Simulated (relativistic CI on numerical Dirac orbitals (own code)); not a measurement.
**Inner-shell lines of Ar XIII**

Calculated at this level of theory: Dirac-Coulomb-Breit CI, orbitals from a KLI potential per configuration, model QED, valence Slater integrals scaled by 0.85 (own radial code, finite nucleus).

Configuration list: 1s²2s²2p², 1s2s²2p³, 1s2s²2p²3p, 1s2s2p³3p, 1s²2s2p³, 1s2s2p⁴. Levels of other configurations are missing.

The table holds the strongest lines. The upper levels have an inner-shell vacancy. Auger decay, open to those above the ionisation limit, is not computed, and radiative decays to configurations outside the model are missing too. Absolute energies can be off by a few tenths of a per cent, so close lines can change order. LS names give the leading component, which can be well under half, for lower levels too. Brackets number the levels in order of energy.

```
  λ (Å)               Upper               Lower   A (s⁻¹)  gA (s⁻¹)
4.09558    1s2s2p⁴ ³D3 [31]  1s²2s2p³ ³P°2 [12]  2.92e+13  2.05e+14
4.09501    1s2s2p⁴ ¹D2 [36]  1s²2s2p³ ¹D°2 [14]  4.74e+13  2.37e+14
4.09059    1s2s2p⁴ ¹P1 [40]  1s²2s2p³ ¹P°1 [15]  7.45e+13  2.24e+14
4.08916    1s2s2p⁴ ⁵P3 [26]   1s²2s2p³ ⁵S°2 [6]  4.81e+13  3.37e+14
  4.089  1s2s²2p³ ³D°3 [17]   1s²2s²2p² ³P2 [3]  4.76e+13  3.33e+14
4.08766  1s2s²2p³ ¹P°1 [25]   1s²2s²2p² ¹S0 [5]  6.65e+13  1.99e+14
4.08716    1s2s2p⁴ ³P2 [29]   1s²2s2p³ ³D°3 [9]  5.22e+13  2.61e+14
4.08692  1s2s²2p³ ³D°2 [19]   1s²2s²2p² ³P1 [2]  4.53e+13  2.27e+14
4.08689    1s2s2p⁴ ³P2 [29]   1s²2s2p³ ³D°2 [7]  6.56e+13  3.28e+14
4.08659    1s2s2p⁴ ⁵P2 [27]   1s²2s2p³ ⁵S°2 [6]  4.80e+13  2.40e+14
4.08539    1s2s2p⁴ ³D1 [30]   1s²2s2p³ ³D°1 [8]  9.51e+13  2.85e+14
4.08516    1s2s2p⁴ ³D3 [31]   1s²2s2p³ ³D°3 [9]  6.52e+13  4.56e+14
4.08432    1s2s2p⁴ ³D2 [32]   1s²2s2p³ ³D°3 [9]  5.04e+13  2.52e+14
4.08343    1s2s2p⁴ ³P1 [33]   1s²2s2p³ ³D°2 [7]  7.70e+13  2.31e+14
4.08294  1s2s²2p³ ³S°1 [20]   1s²2s²2p² ³P2 [3]  7.65e+13  2.30e+14
4.08265  1s2s²2p³ ¹D°2 [24]   1s²2s²2p² ¹D2 [4]  1.35e+14  6.76e+14
4.08095  1s2s²2p³ ³S°1 [20]   1s²2s²2p² ³P1 [2]  9.05e+13  2.72e+14
4.08032    1s2s2p⁴ ¹P1 [40]  1s²2s2p³ ¹D°2 [14]  1.26e+14  3.77e+14
4.07853  1s2s²2p³ ³P°2 [21]   1s²2s²2p² ³P2 [3]  5.03e+13  2.51e+14
4.07273  1s2s²2p³ ¹P°1 [25]   1s²2s²2p² ¹D2 [4]  8.82e+13  2.65e+14
```

The calculation behind this took 0.29 s (wall time) on one thread (processor not recorded).
